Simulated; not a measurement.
Start from `C[CH2][AlH][CH3]` and change one atom or group to get `CO[CH2][AlH][CH3]`.

PBE0-D4/def2-TZVP geometries, multiplicity 1. Each molecule was computed in one conformer, which needn't be the lowest.

```csv
property,`C[CH2][AlH][CH3]`
LUMO energy (B3LYP/def2-TZVPP) / eV,-1.06
HOMO–LUMO gap (PBE/def2-TZVPP) / eV,4.45
LUMO energy (PBE0/def2-TZVPP) / eV,-0.83
HOMO energy (ωB97M-V/def2-TZVPP) / eV,-9.52
zero-point energy (PBE0-D4/def2-TZVP) / kJ/mol,278.5
HOMO–LUMO gap (PBE0/def2-TZVPP) / eV,6.47
```

(1) What does the change do to each property? (Estimate.)

Answers

(1) The calculation gave: 
```tsv
property	`CO[CH2][AlH][CH3]`	shift
LUMO energy (B3LYP/def2-TZVPP) / eV	-1.20	-0.14
HOMO–LUMO gap (PBE/def2-TZVPP) / eV	3.40	-1.05
LUMO energy (PBE0/def2-TZVPP) / eV	-0.97	-0.14
HOMO energy (ωB97M-V/def2-TZVPP) / eV	-8.82	0.70
zero-point energy (PBE0-D4/def2-TZVP) / kJ/mol	291.6	13.1
HOMO–LUMO gap (PBE0/def2-TZVPP) / eV	5.55	-0.92
```

With PBE0 the HOMO rises by 0.77 eV and the LUMO falls by 0.14 eV, so the gap narrows by about 0.91 eV. PBE moves the HOMO by 0.91 eV and ωB97M-V by 0.70 eV. The zero-point energy changes by 13.1 kJ/mol with +3 modes.

B3LYP here is the variant with VWN-RPA as its local correlation; programs differ in this.

Positive LUMOs are unbound, so they and the gaps depend on the basis.

Wall-clock times of runs on species here (13 to 14 atoms): PBE0-D4/def2-TZVPP single point (2 runs), 2 to 3.7 s each; PBE0-D4/def2-TZVP vibrational analysis (2 runs), 2 to 3.9 min each. They ran on 4 threads of Arm Neoverse V1 or Intel Xeon at 2.8 GHz (where recorded). Some hosts were shared with other jobs. The program was a development build.
